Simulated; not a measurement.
Values are calculated unless marked as measured or tabulated.
The silver ion Ag3+, 44 electrons, occupied as [Kr] 4d8 (the NIST ground configuration). Code: a radial shooting solver on a logarithmic mesh with Libxc functionals. Model: scalar-relativistic Kohn-Sham, PBE, spin-polarised, spherical densities, finite nucleus; open shells are filled with parallel spins first (spin-orbit coupling, left out, can overturn this in heavy ions); Fermi nuclear charge, rms radius 4.5454 fm.

Unscreened Slater integrals over Kohn-Sham orbitals (eV). They are taken over the spin-up orbitals.

integral,value
"F0(4d,4d)",19.780
"F2(4d,4d)",9.9453
"F4(4d,4d)",6.5325
"F0(4d,4p)",21.882
"F2(4d,4p)",10.906
"G1(4d,4p)",13.764
"G3(4d,4p)",8.4423
"F0(4d,4s)",22.565
"G2(4d,4s)",10.196
"F0(4p,4p)",24.809
"F2(4p,4p)",13.034
"F0(4p,4s)",25.820
"G1(4p,4s)",17.548
"F0(4s,4s)",26.982

Derived for the open shells (J is the average intra-shell exchange parameter used in DFT+U). 4d: Racah B = F2/49 - 5 F4/441 = 0.1289 eV, C = 35 F4/441 = 0.5184 eV, C/B = 4.02, F4/F2 = 0.657, J = (F2 + F4)/14 = 1.177 eV.

Time and hardware: the run behind this took 0.26 s of wall time on one thread (processor not recorded).
